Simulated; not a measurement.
Values are calculated unless marked as measured or tabulated.
Problem. The table gives one normalised radial function P(r) = r R(r) (large component) of Fr11+ in [Xe] 4f14 5d8 (r in bohr). Code: a radial shooting solver on a logarithmic mesh with Libxc functionals. Model: Dirac Kohn-Sham, BLYP, spin-unpolarised, spherical densities, finite nucleus; open shells fill j = l - 1/2 first; Fermi nuclear charge, rms radius 5.6951 fm.

| r | P |
|---|---|
| 0.002254 | 0.0003 |
| 0.002982 | 0.0006 |
| 0.003914 | 0.0011 |
| 0.005138 | 0.0021 |
| 0.006744 | 0.0040 |
| 0.008852 | 0.0076 |
| 0.01162 | 0.0145 |
| 0.01525 | 0.0275 |
| 0.02002 | 0.0507 |
| 0.02628 | 0.0906 |
| 0.03449 | 0.1540 |
| 0.04563 | 0.2475 |
| 0.0599 | 0.3553 |
| 0.07862 | 0.4418 |
| 0.1032 | 0.4351 |
| 0.1355 | 0.2552 |
| 0.1778 | -0.1087 |
| 0.2334 | -0.5071 |
| 0.3063 | -0.6504 |
| 0.4021 | -0.3227 |
| 0.5278 | 0.3669 |
| 0.6927 | 1.0029 |
| 0.9166 | 1.1894 |
| 1.203 | 0.8896 |
| 1.579 | 0.4353 |
| 2.073 | 0.1311 |
| 2.721 | 0.0212 |

Which n and l does it have? It may be an empty orbital.

Solution. n = 5, l = 2: the number of nodes gives n - l - 1 = 2, the rise at small r points to l (for j = l - 1/2 the large component starts outside the nucleus as r^gamma with gamma = sqrt(l^2 - (Z/c)^2) = 1.90 and the r^(l+1) term takes over further out; the orbital of l - 1 with the same j starts with the same power, but with a larger coefficient, and does not steepen), and the extent must fit the shell. The curve is that of 5d3/2; the two j differ most near the nucleus, where j = l - 1/2 has the larger amplitude, and in heavy atoms j = l - 1/2 is also the more compact. 5d3/2: eigenvalue -218.09 eV, 2 radial nodes at r = 0.165, 0.461 bohr, <r> = 0.954 bohr, 90 % of the charge inside 1.38 bohr.

The run behind this needed 0.21 s on one thread (processor not recorded).
